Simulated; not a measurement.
Results of a calculation; reference values are marked as such.
Effect of the nuclear size on the dubnium ion Db3+, [Rn] 5f14 6d2. Level of theory: Dirac Kohn-Sham, LDA (Slater exchange, Perdew-Wang correlation), spin-unpolarised, spherical densities, finite nucleus; open shells fill j = l - 1/2 first; Fermi nuclear charge, rms radius 5.96 fm (a radial shooting solver on a logarithmic mesh with Libxc functionals). The rms radius is varied about that value; shifts are against it.

| rms radius (fm) | total energy shift (eV) | density at nucleus (e/bohr^3) | 1s1/2 shift (meV) | 2s1/2 shift (meV) | 6s1/2 shift (meV) | 6p1/2 shift (meV) | 7s1/2 (empty) shift (meV) | 6d3/2 shift (meV) | 7p1/2 (empty) shift (meV) |
|---|---|---|---|---|---|---|---|---|---|
| 5.1613 | -331 | 2.092e+07 | -122000 | -23900 | -99.0 | -10.3 | -15.9 | 1.18 | -1.88 |
| 5.7573 | -85.0 | 1.92e+07 | -31400 | -6130 | -25.4 | -2.66 | -4.09 | 0.303 | -0.485 |
| 5.9599 | 0 | 1.869e+07 | 0.000 | 0.000 | 0.000 | 0.000 | 0.000 | 0.000 | 0.000 |
| 6.3831 | 180 | 1.771e+07 | 66300 | 12900 | 53.6 | 5.64 | 8.63 | -0.642 | 1.03 |
| 7.3009 | 578 | 1.594e+07 | 213000 | 41600 | 172 | 18.2 | 27.7 | -2.07 | 3.32 |

Slopes of the eigenvalues against <r^2> in GHz/fm^2, as finite differences over the two radii next to the reference (eigenvalue slopes, not the field-shift constants of lines): 1s1/2 3110000, 2s1/2 607000, 6s1/2 2510, 6p1/2 264, 7s1/2 (empty) 405, 6d3/2 -30.1, 7p1/2 (empty) 48.1.

Timing: 5 timed runs behind this needed 0.17 to 0.21 s of wall time each (median 0.19 s), on one thread (processor not recorded).
